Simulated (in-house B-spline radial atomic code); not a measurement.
Ionisation energies along the 64-electron series, configuration [Kr] 4d10 4f14 5s2 5p2, as differences of self-consistent energies. NIST's values go from ground level to ground level; the uncertainty of those that are theory runs from under 0.1 % in few-electron ions to several per cent in heavy many-electron ones. Computed with an all-electron radial atomic-structure program (B-spline basis): non-relativistic Hartree-Fock, average of the configuration, point nuclei.

This level leaves out relativity, spin-orbit splitting included, which matters for heavy ions.

| ion | configuration after | ionisation energy (eV) | IE/(q+1)² (eV) | -ε less Coulomb ΔSCF (eV) | tabulated value (eV) | computed minus tabulated (eV) |
| --- | --- | --- | --- | --- | --- | --- |
| Pb18+ | [Kr] 4d10 4f14 5s2 5p1 | 433.0 | 1.1994 | 0.36944 | 478 | -45.0 |
| Bi19+ | [Kr] 4d10 4f14 5s2 5p1 | 468.1 | 1.1703 | 0.36794 | 520 | -51.9 |
| Po20+ | [Kr] 4d10 4f14 5s2 5p1 | 504.4 | 1.1437 | 0.36684 | 560 | -55.6 |
| At21+ | [Kr] 4d10 4f14 5s2 5p1 | 541.8 | 1.1195 | 0.36607 | 600 | -58.2 |
| Rn22+ | [Kr] 4d10 4f14 5s2 5p1 | 580.4 | 1.0972 | 0.36557 | 640 | -59.6 |
| Fr23+ | [Kr] 4d10 4f14 5s2 5p1 | 620.1 | 1.0766 | 0.36528 | 690 | -69.9 |
| Ra24+ | [Kr] 4d10 4f14 5s2 5p1 | 661.0 | 1.0576 | 0.36518 | 740 | -79.0 |
| Ac25+ | [Kr] 4d10 4f14 5s2 5p1 | 703.0 | 1.0399 | 0.36523 | 780 | -77.0 |
| Th26+ | [Kr] 4d10 4f14 5s2 5p1 | 746.1 | 1.0235 | 0.36542 | 830 | -83.9 |

Cost: 18 timed runs behind this took 0.07 to 0.13 s of wall time each (median 0.11 s), on one thread (processor not recorded).
